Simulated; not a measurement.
An input meant for the cluster Be2O3⁻ (charge -1, doublet; atoms displaced at random, 0.03 Å in each coordinate).

```yaml
crystal:
  periodic: [false, false, false]
  atoms:
    - {symbol: Be, position_ang: [1.004887, 0.062277, 0.027002]}
    - {symbol: Be, position_ang: [1.004887, 0.012277, 0.027002]}
    - {symbol: O, position_ang: [0.492545, 1.401596, -0.052522]}
    - {symbol: O, position_ang: [-0.995489, -0.765515, 0.029958]}
    - {symbol: O, position_ang: [0.340203, -1.297625, 0.003627]}
basis:
  gaussian: {orbitals: cc-pVDZ}
total_charge: -1
magnetization: {spin_polarized: true, initial_magnetization: 1}
hamiltonian: {xc: {name: r2SCAN50}, dispersion: d4}
scf: {omitted_lower_state_checks: [starts]}
```

```sh
$ dft run in.yaml --threads 4 --pin off --events-out ev --progress --plain --max-ram 3916MiB
```

Shortened log:

```
Functional definition: r2SCAN50
636 factors; integrals over basis functions are off by at most 3.9e-4 eV
mean field evaluation 1: about -3122.2103 eV, gradient 7.2e1 eV
mean field evaluation 2: about -2944.0865 eV, gradient 1.8e2 eV
mean field evaluation 4: about -3139.0035 eV, gradient 2.6e1 eV
mean field evaluation 8: about -3142.0509 eV, gradient 1.1e0 eV
mean field evaluation 16: about -3144.4297 eV, gradient 7.7e-1 eV
mean field evaluation 32: about -3144.8628 eV, gradient 1.8e-5 eV
a density is far from that of the atoms, so the factors are made again for it
817 factors; integrals over basis functions are off by at most 2.7e-4 eV
mean field -3144.86271926 eV, -115.5715732682 hartree, gradient 1.3e-5 eV, S^2 1.709964; 0 other end points of the search recorded, 1 dependent functions left out
reference -3144.86272830 eV, -115.5715736006 hartree; 17, 16 occupied and 52, 53 virtual orbitals, 817 factors
Total energy: -3144.89141934 eV, -115.5726279769 hartree
Checks for a lower state left out: starts
```

In this input one atom was put on top of another. The run converged. The result belongs to that input, not to the species as meant.

The highest occupied level of an anion often lies above zero with these methods, and sets without diffuse functions describe the outer electron poorly. The charge -1 doublet is spin-contaminated (final ⟨S²⟩ up to 1.71, 0.75 for a pure state).

The calculation behind this (5 atoms in its input) took 8 s of wall time on 4 threads of Arm Neoverse V1. The host was shared with other jobs. The program was a development build.
